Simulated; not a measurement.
Lu+, 70 electrons, occupied as [Xe] 4f14 5d2 (not the ground configuration).

All-electron calculation, Dirac Kohn-Sham, BLYP, spin-unpolarised, spherical densities, point nucleus; open shells fill j = l - 1/2 first. Program: a radial shooting solver on a logarithmic mesh with Libxc functionals.

Energy parts (Ry):
| part | energy |
|---|---|
| total | -29163.3032 |
| kinetic | 32517.3911 |
| electron-nucleus | -72505.9945 |
| Hartree | 11431.2475 |
| exchange-correlation | -605.9474 |

Orbitals (lengths in bohr, moments of r in powers of bohr; r(90%) holds 90 % of the orbital's charge):
| orbital | occ. | eigenvalue (Ry) | r(90%) |
|---|---|---|---|
| 1s1/2 | 2 | -4643.357 | 0.0351 |
| 2s1/2 | 2 | -790.1975 | 0.127 |
| 2p1/2 | 2 | -754.1939 | 0.112 |
| 2p3/2 | 4 | -672.0231 | 0.122 |
| 3s1/2 | 2 | -179.3187 | 0.312 |
| 3p1/2 | 2 | -163.4048 | 0.304 |
| 3p3/2 | 4 | -145.8798 | 0.324 |
| 3d3/2 | 4 | -118.8856 | 0.296 |
| 3d5/2 | 6 | -115.0596 | 0.301 |
| 4s1/2 | 2 | -35.95600 | 0.687 |
| 4p1/2 | 2 | -29.47949 | 0.706 |
| 4p3/2 | 4 | -25.48817 | 0.754 |
| 4d3/2 | 4 | -14.84645 | 0.813 |
| 4d5/2 | 6 | -14.11783 | 0.831 |
| 4f5/2 | 6 | -1.10490 | 1.24 |
| 4f7/2 | 8 | -0.99304 | 1.27 |
| 5s1/2 | 2 | -4.81338 | 1.70 |
| 5p1/2 | 2 | -3.03090 | 1.95 |
| 5p3/2 | 4 | -2.52961 | 2.13 |
| 5d3/2 | 2 | -0.50809 | 4.30 |
| 5d5/2 | 0 | -0.48322 | 4.48 |

The highest occupied level is 5d3/2 at -6.913 eV. The density falls to 0.001 e/bohr^3 at r = 4.18 bohr. Summed over all electrons, <r^2> = 50.07 bohr^2, which gives a Langevin (diamagnetic) susceptibility term of -39.7 x 10^-6 cm^3/mol.

Timing: the calculation behind this took 0.27 s on one thread of Arm Neoverse N1. The host was shared with other jobs, which can slow a run.
